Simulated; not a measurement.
Initial-state core-level shifts of the bohrium ion Bh+ when its valence configuration changes from [Rn] 5f14 6d4 7s2. All-electron calculation, scalar-relativistic Kohn-Sham, PBE, spin-polarised, spherical densities, finite nucleus; open shells are filled with parallel spins first (spin-orbit coupling, left out, can overturn this in heavy ions); Fermi nuclear charge, rms radius 5.97 fm (estimated from 0.836 A^(1/3) + 0.57 fm). Program: a radial shooting solver on a logarithmic mesh with Libxc functionals. Shifts are changes of the shell-averaged eigenvalues in eV (positive: less bound); the change of the density at the nucleus, which sets a Mossbauer isomer shift, is in e/bohr^3, on a base of 2.567e+07.

valence                    2p       3d       5d      6s  density at nucleus
5f14 6d5 7s1           +2.007   +1.989   +1.971  +1.970                -969
5f13 6d5 7s2           -7.664   -8.264   -6.898  -4.161                +531
5f14 6d3.5 7s2 7p0.5   -1.984   -1.974   -1.962  -1.951                +109
5f12 6d7 7s1          -13.788  -15.051  -12.140  -6.601                 -20
5f13.5 6d4.5 7s2       -3.813   -4.107   -3.448  -2.097                +265
5f14 6d4 7p2           -3.710   -3.717   -3.717  -3.696               -1936
5f14 6d3 7s2 7p1       -3.979   -3.957   -3.930  -3.901                +218
5f13.5 6d5.5 7s1       -1.900   -2.211   -1.568  -0.231                -737
5f12 6d8              -12.051  -13.329  -10.438  -4.931               -1118

Run times: 10 timed runs behind this took 0.43 to 0.48 s of wall time each (median 0.46 s), on one thread (processor not recorded).
